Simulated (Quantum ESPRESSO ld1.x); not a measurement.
U LII, 41 electrons, occupied as [Kr] 4d5. Calculated with ld1.x of Quantum ESPRESSO 7.5: scalar-relativistic Kohn-Sham, LDA (Slater exchange, Perdew-Zunger correlation), spin-polarised, spherical densities, point nucleus; open shells are filled with parallel spins first.

Normalised radial functions P(r) = r R(r), r in bohr:

```
   r/bohr * 4s up, o 4s down, + 4p down (the largest magnitude, 2.16, reaches the edge; | marks zero, & curves that meet)
0.0005455                             +  &
0.0006935                             +  &
0.0008816                             +   &
 0.001112                             +   &
 0.001413                             +    &
 0.001797                             +     &
 0.002284                             |+    &
 0.002904                             |+     &
 0.003662                             |+      &
 0.004655                             | +     &
 0.005918                             | +     &
 0.007523                             |  +   &
 0.009564                             |    +&
  0.01216                             |  &  +
  0.01533                             &       +
  0.01949                         &   |         +
  0.02478                     &       |           +
   0.0315                  &          |           +
  0.04004                 &           |         +
   0.0505                     &       |    +
   0.0642                           + &
  0.08161                  +          |         &
   0.1037             +               |                &
   0.1319               +             |             &
   0.1663                          +  | &
   0.2114             &               |            +
   0.2688  &                          |                        +
   0.3417    &                        |                        +
   0.4344               &             |                +
   0.5478                        &    |      +
   0.6964                            &| +
   0.8853                             &
```

4s up: eigenvalue -3656.6 eV, 3 radial nodes at r = 0.0154, 0.0640, 0.170 bohr, <r> = 0.296 bohr, 90 % of the charge inside 0.420 bohr. 4s down: eigenvalue -3640.1 eV, 3 radial nodes at r = 0.0154, 0.0640, 0.170 bohr, <r> = 0.296 bohr, 90 % of the charge inside 0.420 bohr. 4p down: eigenvalue -3267.2 eV, 2 radial nodes at r = 0.0601, 0.176 bohr, <r> = 0.311 bohr, 90 % of the charge inside 0.444 bohr.

The calculation behind this took 0.77 s on one thread (processor not recorded).
